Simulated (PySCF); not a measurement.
## Correlation energy of Mg (magnesium, neutral)

[Ne] 3s2, closed-shell 1S. All numbers are calculated (PySCF 2.14, no relativity, point nucleus, in aug-cc-pVQZ (7s6p4d3f2g, 84 functions)). Frozen: [Ne]; 2 electrons correlated.

With two correlated electrons CCSD is exact within the correlated space (frozen core and kept virtual orbitals).

```csv
level,correlation energy (mhartree)
CCSD,-33.93
```

Diagnostics: T1 = 0.017, D1 = 0.0242, largest double amplitude 0.068.

Cost of the coupled-cluster step: roughly 3 core-seconds, for 2 correlated electrons.
